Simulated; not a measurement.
Relaxation of Ga2(mu-H)2H4 (digallane; every atom displaced at random, sigma 0.10 A; pre-relaxed with PBE0/def2-TZVP). Method: frozen-core MP2/def2-TZVP, restricted as run.

Input:
```yaml
crystal:
  periodic: [false, false, false]
  atoms:
    - { symbol: Ga, position_ang: [1.293743, 0.067444, 0.001786] }
    - { symbol: Ga, position_ang: [-1.293612, -0.0676, -0.00188] }
    - { symbol: H, position_ang: [-0.061711, 1.181619, 0.011677] }
    - { symbol: H, position_ang: [1.943716, 0.085153, 1.413784] }
    - { symbol: H, position_ang: [1.950509, 0.117873, -1.406254] }
    - { symbol: H, position_ang: [0.061604, -1.181615, -0.01545] }
    - { symbol: H, position_ang: [-1.946071, -0.117447, 1.408214] }
    - { symbol: H, position_ang: [-1.948078, -0.085328, -1.411776] }
basis:
  gaussian: { orbitals: def2-TZVP }
correlation:
  method: mp2
scf:
  omitted_lower_state_checks: [cluster_reference, increment]
magnetization:
  spin_polarized: false
relax:
  f_tol: 0.004
  max_steps: 150
  escape_saddle: false
```

Output:

```
[...]
these checks for a lower state are left out or cut short: cluster_reference, increment
integrals: 0.11 GiB planned
1015 factors; integrals over basis functions are off by at most 3.2e-4 eV
mean field: 0.50 GiB planned
mean field evaluation 1: about -104761.4619 eV, gradient 1.6e1 eV
mean field evaluation 2: about -104761.5078 eV, gradient 1.6e1 eV
mean field evaluation 4: about -104762.5490 eV, gradient 3.2e0 eV
mean field evaluation 8: about -104762.5728 eV, gradient 1.7e-4 eV
mean field -104762.57277018 eV, -3849.9535386819 hartree, gradient 2.9e-6 eV, S^2 0.000000; 0 other end points of the search recorded, 0 dependent functions left out
18 core orbitals not correlated
reference -104762.57277018 eV, -3849.9535386819 hartree; 16, 16 occupied and 98, 98 virtual orbitals, 1015 factors
densities: 0.38 GiB planned
second order -13.25550402 eV of doubles, -0.00000000 eV of singles
the calculation of the forces begins
relax step   1: F+E_penalty+E_count = -104775.82827420 eV  Δ(F+E_penalty+E_count) = +0.000e0 eV  max|allowed force component| = 1.491e-1 eV/Å  Δτ_max = 0.0000 Å  (40 SCF iters, accepted)
these checks for a lower state are left out or cut short: starts, cluster_reference, orbital_swaps, neighbouring_geometries, increment
integrals: 0.11 GiB planned
1015 factors; integrals over basis functions are off by at most 3.1e-4 eV
mean field: 0.50 GiB planned
mean field evaluation 16: about -104762.5526 eV, gradient 1.4e-3 eV
mean field -104762.55257631 eV, -3849.9527965710 hartree, gradient 6.4e-6 eV, S^2 0.000000; 0 other end points of the search recorded, 0 dependent functions left out
18 core orbitals not correlated
reference -104762.55257631 eV, -3849.9527965710 hartree; 16, 16 occupied and 98, 98 virtual orbitals, 1015 factors
densities: 0.38 GiB planned
second order -13.28157141 eV of doubles, -0.00000000 eV of singles
the calculation of the forces begins
relax step   2: F+E_penalty+E_count = -104775.83414772 eV  Δ(F+E_penalty+E_count) = -5.874e-3 eV  max|allowed force component| = 2.349e-2 eV/Å  Δτ_max = 0.0139 Å  (31 SCF iters, accepted)
these checks for a lower state are left out or cut short: starts, cluster_reference, orbital_swaps, neighbouring_geometries, increment
integrals: 0.11 GiB planned
1015 factors; integrals over basis functions are off by at most 3.1e-4 eV
mean field: 0.50 GiB planned
mean field -104762.55111864 eV, -3849.9527430026 hartree, gradient 2.5e-6 eV, S^2 0.000000; 0 other end points of the search recorded, 0 dependent functions left out
18 core orbitals not correlated
reference -104762.55111864 eV, -3849.9527430026 hartree; 16, 16 occupied and 98, 98 virtual orbitals, 1015 factors
densities: 0.38 GiB planned
second order -13.28310933 eV of doubles, -0.00000000 eV of singles
the calculation of the forces begins
relax step   3: F+E_penalty+E_count = -104775.83422798 eV  Δ(F+E_penalty+E_count) = -8.025e-5 eV  max|allowed force component| = 1.470e-2 eV/Å  Δτ_max = 0.0046 Å  (30 SCF iters, accepted)
these checks for a lower state are left out or cut short: starts, cluster_reference, orbital_swaps, neighbouring_geometries, increment
integrals: 0.11 GiB planned
1015 factors; integrals over basis functions are off by at most 3.1e-4 eV
mean field: 0.50 GiB planned
mean field evaluation 32: about -104762.5507 eV, gradient 6.6e-6 eV
mean field -104762.55066778 eV, -3849.9527264335 hartree, gradient 2.8e-6 eV, S^2 0.000000; 0 other end points of the search recorded, 0 dependent functions left out
18 core orbitals not correlated
reference -104762.55066778 eV, -3849.9527264335 hartree; 16, 16 occupied and 98, 98 virtual orbitals, 1015 factors
densities: 0.38 GiB planned
second order -13.28359460 eV of doubles, -0.00000000 eV of singles
the calculation of the forces begins
relax step   4: F+E_penalty+E_count = -104775.83426237 eV  Δ(F+E_penalty+E_count) = -3.440e-5 eV  max|allowed force component| = 5.851e-4 eV/Å  Δτ_max = 0.0019 Å  (30 SCF iters, accepted)
these checks for a lower state are left out or cut short: cluster_reference, increment
integrals: 0.11 GiB planned
1015 factors; integrals over basis functions are off by at most 3.1e-4 eV
mean field: 0.50 GiB planned
mean field -104762.55066778 eV, -3849.9527264335 hartree, gradient 2.8e-6 eV, S^2 0.000000; 1 other end points of the search recorded, 0 dependent functions left out
18 core orbitals not correlated
reference -104762.55066778 eV, -3849.9527264335 hartree; 16, 16 occupied and 98, 98 virtual orbitals, 1015 factors
densities: 0.38 GiB planned
second order -13.28359460 eV of doubles, -0.00000000 eV of singles
the calculation of the forces begins
Total energy: -104775.83426238 eV, -3850.4408895310 hartree
Atom 0 at     1.283049     0.066909     0.001789 Å, force     0.000523    -0.000038     0.000051 eV/Å
Atom 1 at    -1.283018    -0.066884    -0.001882 Å, force    -0.000585     0.000050     0.000054 eV/Å
Atom 2 at    -0.061297     1.175891     0.012206 Å, force    -0.000011    -0.000051     0.000236 eV/Å
Atom 3 at     1.936059     0.084894     1.401426 Å, force     0.000256     0.000029     0.000159 eV/Å
Atom 4 at     1.941431     0.117219    -1.394515 Å, force    -0.000257     0.000004    -0.000446 eV/Å
Atom 5 at     0.061326    -1.175836    -0.014743 Å, force     0.000034     0.000036     0.000237 eV/Å
Atom 6 at    -1.938362    -0.117044     1.395882 Å, force    -0.000235    -0.000035     0.000150 eV/Å
Atom 7 at    -1.939087    -0.085050    -1.400062 Å, force     0.000275     0.000004    -0.000442 eV/Å
Dipole moment:     0.000009     0.000003    -0.000327 e Å
Checks for a lower state left out: cluster_reference, increment
```

Vibrations at the relaxed geometry, end of the output:

```
Total energy: -104775.83425930 eV, -3850.4408894182 hartree
Atom 0 at     1.283049     0.066909     0.001789 Å, force     0.000522    -0.000041     0.000047 eV/Å
Atom 1 at    -1.283018    -0.066884    -0.001882 Å, force    -0.000575     0.000050     0.000053 eV/Å
Atom 2 at    -0.061297     1.175891     0.012206 Å, force    -0.000015    -0.000050     0.000236 eV/Å
Atom 3 at     1.936059     0.084894     1.401426 Å, force     0.000258     0.000030     0.000164 eV/Å
Atom 4 at     1.941431     0.117219    -1.394515 Å, force    -0.000258     0.000005    -0.000446 eV/Å
Atom 5 at     0.061326    -1.175836    -0.014743 Å, force     0.000031     0.000038     0.000238 eV/Å
Atom 6 at    -1.938362    -0.117044     1.395882 Å, force    -0.000237    -0.000035     0.000156 eV/Å
Atom 7 at    -1.939087    -0.085050    -1.400062 Å, force     0.000273     0.000004    -0.000447 eV/Å
Dipole moment:     0.000009     0.000003    -0.000327 e Å
Vibrations: 219.03 242.50 423.29 476.50 488.66 669.69 701.78 759.09 790.21 797.19 1332.86 1386.42 1410.79 1584.77 2075.50 2082.02 2088.03 2093.54 cm⁻¹, zero-point energy 1.216401 eV
Checks for a lower state left out: cluster_reference, increment
```

Outcome: it keeps the D2h structure that the shown geometry already has, with two bridging and four terminal hydrogens; minimum. Bonds are judged by distance (1.2 times the sum of covalent radii, 1.32 for bridging hydrogen, 1.5 where pieces are held stiffly; atoms across a flat four-ring of two O, N, S or halogen bridges, and doubly bridged s-block atoms, are not joined).
